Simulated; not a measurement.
All-electron atom: the zirconium ion Zr4+ in [Ar] 3d10 4p6 5s2 (not the ground configuration). Calculated with a radial shooting solver on a logarithmic mesh with Libxc functionals: Dirac Kohn-Sham, LDA (Slater exchange, VWN5 correlation), spin-unpolarised, spherical densities, point nucleus.

Normalised radial functions P(r) = r R(r) (large component), r in bohr:

| r | 3p3/2 | 4p1/2 | 4p3/2 |
|---|---|---|---|
| 0.003309 | 0.0079 | 0.0052 | 0.0032 |
| 0.003821 | 0.0105 | 0.0065 | 0.0042 |
| 0.004378 | 0.0135 | 0.0081 | 0.0055 |
| 0.005016 | 0.0175 | 0.0101 | 0.0071 |
| 0.005793 | 0.0229 | 0.0128 | 0.0093 |
| 0.006637 | 0.0295 | 0.0159 | 0.0119 |
| 0.007665 | 0.0384 | 0.0201 | 0.0155 |
| 0.008781 | 0.0491 | 0.0251 | 0.0199 |
| 0.01006 | 0.0626 | 0.0313 | 0.0253 |
| 0.01162 | 0.0807 | 0.0394 | 0.0326 |
| 0.01331 | 0.1021 | 0.0489 | 0.0413 |
| 0.01525 | 0.1286 | 0.0605 | 0.0520 |
| 0.01761 | 0.1630 | 0.0754 | 0.0659 |
| 0.02018 | 0.2026 | 0.0924 | 0.0819 |
| 0.02312 | 0.2500 | 0.1124 | 0.1010 |
| 0.0267 | 0.3092 | 0.1372 | 0.1248 |
| 0.03059 | 0.3740 | 0.1640 | 0.1509 |
| 0.03505 | 0.4470 | 0.1938 | 0.1802 |
| 0.04047 | 0.5319 | 0.2278 | 0.2142 |
| 0.04637 | 0.6164 | 0.2609 | 0.2478 |
| 0.05312 | 0.7007 | 0.2930 | 0.2810 |
| 0.06135 | 0.7826 | 0.3227 | 0.3128 |
| 0.07029 | 0.8439 | 0.3427 | 0.3358 |
| 0.08053 | 0.8789 | 0.3503 | 0.3474 |
| 0.093 | 0.8735 | 0.3391 | 0.3415 |
| 0.1066 | 0.8151 | 0.3052 | 0.3132 |
| 0.1231 | 0.6847 | 0.2399 | 0.2544 |
| 0.141 | 0.4898 | 0.1487 | 0.1691 |
| 0.1615 | 0.2260 | 0.0307 | 0.0561 |
| 0.1865 | -0.1167 | -0.1158 | -0.0873 |
| 0.2137 | -0.4772 | -0.2615 | -0.2329 |
| 0.2448 | -0.8409 | -0.3963 | -0.3710 |
| 0.2828 | -1.1861 | -0.5034 | -0.4858 |
| 0.324 | -1.4338 | -0.5484 | -0.5416 |
| 0.3712 | -1.5741 | -0.5211 | -0.5276 |
| 0.4286 | -1.5896 | -0.4041 | -0.4254 |
| 0.4911 | -1.4839 | -0.2141 | -0.2480 |
| 0.5626 | -1.2856 | 0.0361 | -0.0070 |
| 0.6498 | -1.0162 | 0.3340 | 0.2869 |
| 0.7444 | -0.7488 | 0.6074 | 0.5628 |
| 0.8529 | -0.5058 | 0.8338 | 0.7974 |
| 0.985 | -0.3008 | 0.9863 | 0.9633 |
| 1.128 | -0.1652 | 1.0286 | 1.0200 |
| 1.293 | -0.0805 | 0.9723 | 0.9772 |
| 1.493 | -0.0325 | 0.8273 | 0.8427 |
| 1.711 | -0.0118 | 0.6448 | 0.6651 |
| 1.976 | -0.0034 | 0.4452 | 0.4656 |
| 2.263 | -0.0008 | 0.2818 | 0.2987 |
| 2.593 | -0.0002 | 0.1589 | 0.1710 |
| 2.995 | 0.0000 | 0.0753 | 0.0824 |
| 3.431 | 0.0000 | 0.0320 | 0.0356 |
| 3.931 | 0.0000 | 0.0115 | 0.0130 |
| 4.54 | 0.0000 | 0.0031 | 0.0037 |
| 5.201 | 0.0000 | 0.0007 | 0.0009 |
| 5.959 | 0.0000 | 0.0001 | 0.0002 |
| 6.882 | 0.0000 | 0.0000 | 0.0000 |
| 7.884 | 0.0000 | 0.0000 | 0.0000 |

3p3/2: eigenvalue -374.87 eV, 1 radial node at r = 0.178 bohr, <r> = 0.465 bohr, 90 % of the charge inside 0.705 bohr. 4p1/2: eigenvalue -86.969 eV, 2 radial nodes at r = 0.167, 0.552 bohr, <r> = 1.24 bohr, 90 % of the charge inside 1.82 bohr. 4p3/2: eigenvalue -84.779 eV, 2 radial nodes at r = 0.171, 0.565 bohr, <r> = 1.27 bohr, 90 % of the charge inside 1.85 bohr.

Run time: the calculation behind this took 0.12 s (wall time) on one thread of Intel Xeon Platinum 8488C. The host was shared with other jobs.
